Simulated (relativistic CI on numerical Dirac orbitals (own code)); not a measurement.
**Hs3+: what numerical and physical settings do to a radial Dirac CI calculation**

Reference input:

```
atom Hs  Z=108  charge=3  electrons=105
nucleus A=269  rms_radius_fm=5.9666
hamiltonian dirac-coulomb  breit=on  qed=on  c_scale=1
orbitals kli  potential=per-configuration
slater_scale 1
correlation none
mixing on
grid step=0.0125 r_max=80.9
scf mixing=0.4 start=green max_iterations=150 tolerance=2e-08 node_fill=0.05
configurations
  [Rn] 5f14 6d4 7s
  [Rn] 5f14 6d5
end
```

Computed lowest total energy -42717.29823 Ha, first excitation 3951.5 cm⁻¹, 26 SCF steps. Runs with settings changed; * marks those that are bad on purpose:

```
                                                                              Changed    Outcome   Lowest level    ΔE (Ha)  First excitation (cm⁻¹)  SCF steps                                                            Message
                SCF tolerance 1e-10, node fill of the KLI weights 0.5, grid step 0.03  converged  6d4.7s 6D_1/2      0.026                   4740.0         33                                                                   
               iteration limit 20, node fill of the KLI weights 0.01, grid step 0.006  converged  6d4.7s 6D_1/2      0.022                   3859.9         27                                                                   
node fill of the KLI weights 0.01, end of the grid at 242.7 bohr, SCF tolerance 1e-10  converged  6d4.7s 6D_1/2     0.0224                   3859.9         32                                                                   
                                                                       SCF mixing 0.7  converged  6d4.7s 6D_1/2  -3.88e-08                   3951.5         25                                                                   
                                                 configuration list: extra electron *    refused                                                             0  configuration [Rn] 5f14 6d5 8s has 106 electrons, the ion has 105
                                                                           charge 4 *    refused                                                             0  configuration [Rn] 5f14 6d4 7s has 105 electrons, the ion has 104
```

With so few configurations and no correlation, terms lie too far apart (by 10 to 50 % near neutrality), their order can be wrong, and levels of other configurations are missing.
